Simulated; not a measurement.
Input and output for `CC[N](C)[Sn]([Cl])([Cl])[N](C)CC`.

```yaml
crystal:
  periodic: [false, false, false]
  atoms:
    - {symbol: C, position_ang: [-0.818251, 2.103670, -0.989345]}
    - {symbol: C, position_ang: [-1.094091, 2.358131, 0.553653]}
    - {symbol: N, position_ang: [-0.756797, 1.159402, 1.436320]}
    - {symbol: C, position_ang: [-1.168137, 1.381647, 2.885222]}
    - {symbol: Sn, position_ang: [1.074497, 0.176054, 1.089318]}
    - {symbol: Cl, position_ang: [2.954676, 1.698077, 0.716045]}
    - {symbol: Cl, position_ang: [1.601649, -1.087281, 3.125264]}
    - {symbol: N, position_ang: [1.006263, -1.076328, -0.590096]}
    - {symbol: C, position_ang: [2.309528, -1.723515, -1.033289]}
    - {symbol: C, position_ang: [-0.218279, -1.986515, -0.689150]}
    - {symbol: C, position_ang: [-0.660064, -2.252108, -2.198928]}
    - {symbol: H, position_ang: [0.298167, 1.944623, -1.211715]}
    - {symbol: H, position_ang: [-1.389994, 1.183491, -1.364356]}
    - {symbol: H, position_ang: [-1.152972, 3.012590, -1.602262]}
    - {symbol: H, position_ang: [-0.532570, 3.309038, 0.899626]}
    - {symbol: H, position_ang: [-2.216592, 2.576505, 0.704965]}
    - {symbol: H, position_ang: [-2.312191, 1.500057, 2.936982]}
    - {symbol: H, position_ang: [-0.879819, 0.484692, 3.535679]}
    - {symbol: H, position_ang: [-0.697937, 2.328560, 3.350327]}
    - {symbol: H, position_ang: [3.187046, -1.002739, -0.875170]}
    - {symbol: H, position_ang: [2.539215, -2.703297, -0.465669]}
    - {symbol: H, position_ang: [2.274552, -1.966680, -2.156027]}
    - {symbol: H, position_ang: [-0.026759, -2.997804, -0.160410]}
    - {symbol: H, position_ang: [-1.091564, -1.485668, -0.133207]}
    - {symbol: H, position_ang: [0.144545, -2.818445, -2.786727]}
    - {symbol: H, position_ang: [-1.615570, -2.886706, -2.224110]}
    - {symbol: H, position_ang: [-0.865337, -1.261269, -2.738557]}
basis:
  gaussian: {orbitals: ANO-RCC-VTZP}
total_charge: 1
magnetization: {spin_polarized: false, initial_magnetization: 1}
hamiltonian: {xc: {name: wPBEh}}
output: {forces: true}
```

```sh
$ dft run in.yaml --threads 11 --pin off --events-out ev --progress --plain --max-ram 174080MiB --backend cuda --devices 0, --max-vram 75GiB
```

Output, abridged:

```
Functional definition: wPBEh
4276 factors; their error is unknown
255 factors; integrals over basis functions are off by at most 8.5e-7 eV
mean field evaluation 1: about -202595.8834 eV, gradient 1.1e2 eV
mean field evaluation 2: about -202402.8820 eV, gradient 2.7e2 eV
mean field evaluation 4: about -202618.9232 eV, gradient 6.4e1 eV
mean field evaluation 8: about -202628.2899 eV, gradient 2.6e1 eV
mean field evaluation 16: about -202630.0647 eV, gradient 5.6e0 eV
mean field evaluation 32: about -202630.4002 eV, gradient 5.6e-5 eV
mean field -202630.48011596 eV, -7446.5327963892 hartree, gradient 5.5e-6 eV, S^2 0.750000; 8 other end points of the search recorded, 0 dependent functions left out
reference -202630.48020773 eV, -7446.5327997617 hartree; 75, 74 occupied and 525, 526 virtual orbitals, 4276 factors
Total energy: -202630.48020773 eV, -7446.5327997617 hartree
Relativity: scalar
Atom 0 at    -0.818251     2.103670    -0.989345 Å, force    -0.011693    -0.184907     0.122856 eV/Å
Atom 1 at    -1.094091     2.358131     0.553653 Å, force    -0.254516    -0.028538    -0.400187 eV/Å
Atom 2 at    -0.756797     1.159402     1.436320 Å, force     0.080301     1.694620     0.617911 eV/Å
Atom 3 at    -1.168137     1.381647     2.885222 Å, force    -0.149501    -0.300371     0.189102 eV/Å
Atom 4 at     1.074497     0.176054     1.089318 Å, force     0.779500     0.717086     1.072282 eV/Å
Atom 5 at     2.954676     1.698077     0.716045 Å, force    -1.355105    -1.111853     0.167726 eV/Å
Atom 6 at     1.601649    -1.087281     3.125264 Å, force    -0.475102     0.831753    -1.580918 eV/Å
Atom 7 at     1.006263    -1.076328    -0.590096 Å, force     0.238981    -2.534607     0.158519 eV/Å
Atom 8 at     2.309528    -1.723515    -1.033289 Å, force     0.309146     0.426190    -0.300745 eV/Å
Atom 9 at    -0.218279    -1.986515    -0.689150 Å, force    -0.488575     0.198538    -0.157491 eV/Å
Atom 10 at    -0.660064    -2.252108    -2.198928 Å, force     0.180177     0.033027    -0.311238 eV/Å
Atom 11 at     0.298167     1.944623    -1.211715 Å, force    -1.474578     0.284273     0.359878 eV/Å
Atom 12 at    -1.389994     1.183491    -1.364356 Å, force     0.741206     1.354801     0.561905 eV/Å
Atom 13 at    -1.152972     3.012590    -1.602262 Å, force     0.477752    -1.315618     0.965698 eV/Å
Atom 14 at    -0.532570     3.309038     0.899626 Å, force    -0.700738    -1.512538    -0.341573 eV/Å
Atom 15 at    -2.216592     2.576505     0.704965 Å, force     1.635721    -0.408154    -0.138175 eV/Å
Atom 16 at    -2.312191     1.500057     2.936982 Å, force     1.679815    -0.155359    -0.244940 eV/Å
Atom 17 at    -0.879819     0.484692     3.535679 Å, force    -0.343335     1.255108    -1.053388 eV/Å
Atom 18 at    -0.697937     2.328560     3.350327 Å, force    -0.592143    -1.333456    -0.879408 eV/Å
Atom 19 at     3.187046    -1.002739    -0.875170 Å, force    -1.387128    -0.952477    -0.146536 eV/Å
Atom 20 at     2.539215    -2.703297    -0.465669 Å, force    -0.611348     1.442641    -0.718110 eV/Å
Atom 21 at     2.274552    -1.966680    -2.156027 Å, force    -0.161132     0.336935     1.634304 eV/Å
Atom 22 at    -0.026759    -2.997804    -0.160410 Å, force    -0.007786     1.559152    -0.754063 eV/Å
Atom 23 at    -1.091564    -1.485668    -0.133207 Å, force     1.344535    -0.623214    -0.786395 eV/Å
Atom 24 at     0.144545    -2.818445    -2.786727 Å, force    -1.150557     0.806780     0.917031 eV/Å
Atom 25 at    -1.615570    -2.886706    -2.224110 Å, force     1.413946     0.954062     0.207638 eV/Å
Atom 26 at    -0.865337    -1.261269    -2.738557 Å, force     0.282158    -1.433874     0.838317 eV/Å
Dipole moment:    -0.891532    -0.300370    -0.731398 e Å
```

Hardware: 11 threads of an AMD EPYC 7R13 on a shared host and a whole NVIDIA H100 80 GB. Wall time 37 s, peak host memory 3 GiB.
